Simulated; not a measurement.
Reaction (hydrogenolysis of a C–Ge bond): `[CH3][GeH2][C]#CF` + H₂ → `C#CF` + `[CH3][GeH3]`

Isolated molecules relaxed with PBE0-D4/def2-TZVP; ΔE leaves out vibrations. CCSD(T)/CBS adds triple-zeta CCSD(T) − MP2 to the extrapolated MP2 energy (def2 sets, frozen cores). This one scheme is used for every species. Functionals use def2-TZVPP. B3LYP here is the variant with VWN-RPA as its local correlation; programs differ in this. HSE06 is defined as in plane-wave codes. For Ge outer-core shells are correlated without core-valence functions, which leaves a few kJ/mol of doubt a bond. Scalar relativity is left out up to krypton.

```
             level  ΔE (kJ/mol)  difference from CCSD(T)/CBS
         revPBE-D4         10.2                          1.6
           BLYP-D4          6.2                         -2.4
         r2SCAN-D4          9.1                          0.5
            B97M-V          1.0                         -7.6
           PBE0-D4          4.7                         -3.9
          B3LYP-D4          3.9                         -4.7
        r2SCANh-D4          8.0                         -0.6
        r2SCAN0-D4          6.4                         -2.2
          HSE06-D4          4.9                         -3.7
          BHLYP-D4          2.0                         -6.6
      CAM-B3LYP-D4          0.1                         -8.5
           ωB97X-V          4.9                         -3.7
           ωB97M-V          5.0                         -3.6
            B2PLYP          4.9                         -3.7
          PBE-QIDH          8.4                         -0.2
               PBE          2.3                         -6.3
            revPBE          2.1                         -6.5
              BLYP         -2.4                        -11.0
            r2SCAN          7.8                         -0.8
              PBE0          0.7                         -7.9
             B3LYP         -3.2                        -11.8
           r2SCANh          6.5                         -2.1
           r2SCAN0          4.7                         -3.9
             HSE06          1.0                         -7.6
           LC-ωPBE         -0.7                         -9.3
RPA@PBE/def2-TZVPP         12.3                          3.7
      MP2/def2-SVP          6.8                         -1.8
     CCSD/def2-SVP         -4.8                        -13.4
  CCSD(T)/def2-SVP         -0.8                         -9.4
     HF/def2-TZVPP         -8.2                        -16.8
    MP2/def2-TZVPP         19.8                         11.2
SCS-MP2/def2-TZVPP         15.0                          6.4
   CCSD/def2-TZVPP          6.6                         -2.0
CCSD(T)/def2-TZVPP         11.4                          2.8
     HF/def2-QZVPP         -9.2                        -17.8
    MP2/def2-QZVPP         17.8                          9.2
SCS-MP2/def2-QZVPP         13.1                          4.5
      HF/CBS(def2)         -9.3                        -17.9
     MP2/CBS(def2)         17.0                          8.4
    CCSD/CBS(def2)          3.8                         -4.8
       CCSD(T)/CBS          8.6                            0
```

Largest T1 diagnostic among the species: 0.013.

The D4 term adds +7.1 kJ/mol with B3LYP and +4.0 kJ/mol with PBE0; it sums over pairs of atoms, weighted by their polarisabilities, and B3LYP, whose exchange is more repulsive, gets the larger term. At CCSD(T), def2-SVP lies −9.5 kJ/mol from the extrapolated value and def2-TZVPP +2.7 kJ/mol. In def2-TZVPP, CCSD(T) changes the Hartree–Fock value by +19.5 kJ/mol (the triples alone add +4.8 kJ/mol) and MP2 changes it by +27.9 kJ/mol.

CCSD(T)/CBS has its own doubt, a few kJ/mol and more with outer-core shells, so smaller differences from it don't rank the levels.

Wall times of runs on species here (2 to 10 atoms): revPBE-D4/def2-TZVPP single point (4 runs), 0.1 to 2.2 s each on 2 to 4 threads; BHLYP-D4/def2-TZVPP single point (4 runs), 0.1 to 4.2 s each on 2 to 4 threads; CCSD(T)/def2-SVP single point (4 runs), 0.1 to 4 s each on 2 to 4 threads; HSE06-D4/def2-TZVPP single point, 3.2 s on 2 threads; CCSD(T)/def2-QZVPP single point (2 runs), 0.15 to 16 s each on 2 threads, plus one NVIDIA H100 GPU for one of the runs; PBE0-D4/def2-TZVP vibrational analysis (4 runs), 0.15 to 84 s each on 2 to 4 threads. They ran on AMD EPYC 7R13 or Intel Xeon 6975P-C (where recorded). Some hosts and some GPUs were shared with other jobs. The program was a development build.
